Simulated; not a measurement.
System: C6H11S (charge 0, doublet). It need not be the lowest isomer of its formula. 
Structure (B3LYP-D3(BJ)/def2-TZVP minimum search):
```xyz
18

C     -2.1985    -0.7016     0.2955
C     -1.8639     0.7377     0.1239
C     -0.4580     1.1783     0.3394
C      0.5391     0.2485    -0.3722
C      0.2621    -1.2165    -0.0382
C     -1.1719    -1.6073    -0.4036
S      2.2797     0.7304    -0.0681
H     -2.1988    -0.9570     1.3696
H     -3.2067    -0.9150    -0.0649
H     -2.6496     1.4748     0.0261
H     -0.3054     2.2084     0.0166
H     -0.2157     1.1559     1.4158
H      0.4346     0.3884    -1.4518
H      0.9786    -1.8534    -0.5585
H      0.4234    -1.3699     1.0350
H     -1.3008    -1.5247    -1.4870
H     -1.3523    -2.6522    -0.1406
H      2.2647     0.5226     1.2602
```
Charge 0, spin multiplicity 2.

Total electronic energies in hartree. Valence correlation only, unless marked. UHF or UKS for open shells. No spin-orbit coupling. No relativistic terms. Basis-set limits of correlation are two-point, X^-3; Hartree-Fock from the larger set. [CCSD(T)-MP2]/basis is that difference in the basis named.

```csv
level,program,energy (Eh)
BLYP-D4/def2-TZVPD,unnamed code + dftd4,-633.39069
B3LYP/def2-TZVPD,unnamed code,-633.52175
PBE0-D4/def2-TZVP,unnamed code + dftd4,-633.08775
PBE0/def2-QZVPP,unnamed code,-633.10178
HSE06/def2-TZVPD,unnamed code,-633.05226
LC-wPBE-D4/def2-TZVPD,unnamed code + dftd4,-633.26099
MP2/cc-pV(D+d)Z,unnamed code,-632.08603
CCSD/6-31G*,unnamed code,-632.04782
"RI-MP2/CBS(cc-pV(T+d)Z,cc-pV(Q+d)Z)+[CCSD(T)-MP2]/cc-pV(T+d)Z",unnamed code,-632.6601
```

Totals of different functionals don't rank their quality; only differences between species are comparable.
